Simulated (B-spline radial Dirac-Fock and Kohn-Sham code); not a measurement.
# Cm³⁺: M4-N45N45 lines in intermediate coupling

System: Cm³⁺, [Rn] 5f7.

Input of the calculation (task.json; shells as n, l, electrons):

```json
{"items": [{
  "Z": 96,
  "q": 3,
  "cfg": [[1, 0, 2], [2, 0, 2], [2, 1, 6], [3, 0, 2], [3, 1, 6], [3, 2, 10], [4, 0, 2], [4, 1, 6], [4, 2, 10], [4, 3, 14], [5, 0, 2], [5, 1, 6], [5, 2, 10], [5, 3, 7], [6, 0, 2], [6, 1, 6]],
  "A": 247,
  "rrms": 5.8153,
  "do": ["binding", "quiet", "double"]
}]}
```

Launch: `python xray_run.py task.json out`

Level of theory: relaxed Dirac-Fock hole states (ΔSCF) with Breit and QED corrections and a finite nucleus; a radial finite-basis atomic code. The two-hole levels come from diagonalising the Coulomb interaction among the jj configurations; intensities are independent-particle Coulomb rates. Kinetic energies are from the vacuum level. Correlation and solid-state effects are left out. Open outer shells are spectators and are not coupled to the holes.

```csv
kinetic energy (eV),J,leading jj holes (weight),leading LS term (weight),intensity (%)
2293.4,0,N4N4 (0.99),³P0 (0.52),8.4
2306.0,2,N4N4 (1.00),³F2 (0.62),25.7
2354.4,4,N4N5 (1.00),¹G4 (0.85),28.8
2355.2,1,N4N5 (1.00),³P1 (1.00),8.9
2357.4,2,N4N5 (1.00),³P2 (0.51),13.2
2362.4,3,N4N5 (1.00),³F3 (1.00),14.3
2399.8,0,N5N5 (0.99),¹S0 (0.52),0.0
2410.3,2,N5N5 (1.00),¹D2 (0.49),0.4
2414.7,4,N5N5 (1.00),³F4 (0.85),0.1
```

The strongest line, by its leading LS label ¹G4, lies at 2354.4 eV. The mean weight of the leading component is 1.00 in jj and 0.71 in LS coupling, so jj labels describe these levels better.
